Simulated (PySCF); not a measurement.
fac-Mo(NH3)3(CO)3, C₃H₉MoN₃O₃ (singlet state).
Geometry (PBE0-D3(BJ)/def2-SVP, Å), atoms numbered from 1 in this order:
```xyz
19
C3H9MoN3O3 angstrom
Mo    -0.2764   -0.3000   -0.2996
N     -0.3156   -0.2276    2.0487
H     -1.0483   -0.9094    2.2435
H     -0.6040    0.6415    2.4985
H      0.5168   -0.5538    2.5400
C     -0.2249   -0.3423   -2.2302
O     -0.2004   -0.3737   -3.3972
N      2.0643   -0.1722   -0.1241
H      2.3381   -0.8969   -0.7871
H      2.4921   -0.4208    0.7681
H      2.5126    0.6885   -0.4386
C     -2.2014   -0.3907   -0.4283
O     -3.3643   -0.4530   -0.5120
N     -0.2652    2.0489   -0.2364
H     -0.5841    2.5099    0.6160
H     -0.9628    2.2531   -0.9515
H      0.5904    2.5223   -0.5275
C     -0.2651   -2.2315   -0.3346
O     -0.2645   -3.3987   -0.3633
```

Computed with PBE0-D3(BJ)/def2-SVP geometry optimisation, gas phase, def2 core potentials past Kr in PySCF 2.14.0.

(1) Which atoms are bound to Mo1, and at what distances?

(2) List the angles at Mo1.

(3) What is the shape at Mo1?

(4) What are the other bond lengths?

(5) Give some angles away from the centre.

Answers

(1) 6 atoms: C12 1.931 Å, C6 1.932 Å, C18 1.932 Å, N2 2.350 Å, N14 2.350 Å, N8 2.351 Å. The nearest atom not counted as bound is H16, at 2.72 Å (others tie with it).

(2) 
| angle | degrees | distance of the outer atoms (Å) |
| --- | --- | --- |
| N8–Mo1–C12 | 179.4 | 4.28 |
| N2–Mo1–C6 | 179.2 | 4.28 |
| N14–Mo1–C18 | 179.2 | 4.28 |
| C12–Mo1–N14 | 93.1 | 3.12 |
| N2–Mo1–C12 | 92.9 | 3.12 |
| N8–Mo1–C18 | 92.9 | 3.12 |
| C6–Mo1–N8 | 92.8 | 3.12 |
| N2–Mo1–C18 | 92.8 | 3.11 |
| C6–Mo1–N14 | 92.8 | 3.11 |
| C6–Mo1–C18 | 87.7 | 2.68 |
| C6–Mo1–C12 | 87.6 | 2.67 |
| C12–Mo1–C18 | 87.6 | 2.67 |
| N2–Mo1–N14 | 86.7 | 3.23 |
| N2–Mo1–N8 | 86.6 | 3.22 |
| N8–Mo1–N14 | 86.5 | 3.22 |

(3) Octahedral: the three widest angles are 179.4°, 179.2° and 179.2°, the others run from 86.5° to 93.1°.

(4) C6–O7, C12–O13, C18–O19 1.168 Å. (A selection.)

(5) Mo1–C6–O7 179.6°.

Point group: near C3v, missed by 0.11 Å at most; the miss may be what the optimiser left on a soft mode (Cs holds within 0.08 Å). Charge 0, singlet. PBE0-D3(BJ)/def2-SVP frequencies: not computed here.

Time: 15 min; peak memory 1.2 GiB. Hardware: an Arm Neoverse V1 with one thread (shared host). These figures are those of the optimisation.
